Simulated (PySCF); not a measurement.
Positional isomers: silole methyl. Isolated molecules, 0 K electronic values unless said otherwise. Strings in code marks are SMILES.

The LUMO from two functionals at the same geometries (PBE0-D3(BJ)/def2-TZVP), both in PySCF: PBE-D3(BJ)/def2-TZVP and PBE0-D3(BJ)/def2-TZVP. 

```
species             PBE-D3(BJ)/def2-TZVP (eV)  PBE0-D3(BJ)/def2-TZVP (eV)
------------------  -------------------------  --------------------------
`CC1=CC=C[SiH2]1`                       -2.28                       -1.37
`CC1=C[SiH2]C=C1`                       -2.26                       -1.35
`C1C=C[SiH](C)C=1`                      -2.32                       -1.42
```

Over these rows, drawn at random from the members with no instability flagged (it was tested for open shells, ions and some series alone), PBE minus PBE0-D3(BJ): mean -0.91 eV, from -0.91 eV to -0.90 eV.
